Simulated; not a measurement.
The calcium ion Ca3+, configuration [Ne] 3s2 3p5. Calculated with a radial shooting solver on a logarithmic mesh with Libxc functionals: scalar-relativistic Kohn-Sham, r2SCAN, spin-unpolarised, spherical densities, finite nucleus; meta-GGA in the generalised Kohn-Sham scheme; Fermi nuclear charge, rms radius 3.4776 fm.

Local quantities along the radius. ELF = 1/(1 + alpha^2) is the electron localisation function; alpha = (tau - tau_W)/tau_unif compares the Pauli kinetic energy density with that of the uniform gas; r v_xc is r times the local exchange-correlation potential (hartree bohr, multiplicative part alone). tau is taken from the large components.

| r (bohr) | ELF | alpha | r v_xc |
|---|---|---|---|
| 0.006225 | 1.000 | 0.01513 | -0.1507 |
| 0.008106 | 1.000 | 0.01665 | -0.1824 |
| 0.01056 | 1.000 | 0.01894 | -0.2213 |
| 0.01363 | 1.000 | 0.02237 | -0.2666 |
| 0.01775 | 0.999 | 0.02802 | -0.3214 |
| 0.02312 | 0.999 | 0.03765 | -0.3836 |
| 0.02986 | 0.997 | 0.05465 | -0.4495 |
| 0.03889 | 0.992 | 0.08972 | -0.5209 |
| 0.05063 | 0.972 | 0.1687 | -0.5957 |
| 0.06541 | 0.888 | 0.3559 | -0.6658 |
| 0.08517 | 0.596 | 0.8240 | -0.5860 |
| 0.1109 | 0.290 | 1.566 | -0.5484 |
| 0.1433 | 0.288 | 1.573 | -0.6798 |
| 0.1865 | 0.562 | 0.8822 | -0.8624 |
| 0.2429 | 0.799 | 0.5016 | -0.9768 |
| 0.3138 | 0.855 | 0.4115 | -1.035 |
| 0.4086 | 0.729 | 0.6096 | -0.9927 |
| 0.532 | 0.200 | 2.002 | -0.6542 |
| 0.6872 | 0.147 | 2.409 | -0.8001 |
| 0.8948 | 0.708 | 0.6422 | -1.053 |
| 1.165 | 0.879 | 0.3710 | -1.081 |
| 1.505 | 0.834 | 0.4456 | -1.023 |
| 1.96 | 0.586 | 0.8399 | -0.7056 |
| 2.552 | 0.139 | 2.493 | 0.1101 |
| 3.297 | 0.007 | 11.77 | -0.1253 |
| 4.293 | 0.000 | 107.6 | -0.04183 |

On this mesh the ELF has minima near r = 0.13, 0.60 bohr, which separate the shells, and maxima near 0.31 (0.86), 1.2 (0.88).

Self-consistent cycle (total energy in hartree, residual of the potential): 1: -676.250302, 4e+00; 2: -677.346483, 3e+00; 3: -677.954403, 2e-01; 4: -677.956983, 5e-02; 5: -677.957725, 3e-03; 6: -677.957724, 9e-04; 7: -677.957726, 7e-05; 8: -677.957725, 8e-05; 9: -677.957725, 4e-05; 10: -677.957725, 4e-06; 11: -677.957725, 1e-06.

The calculation behind this needed 0.06 s (wall time) on one thread of Arm Neoverse V2. The host was shared, so the time is rough.
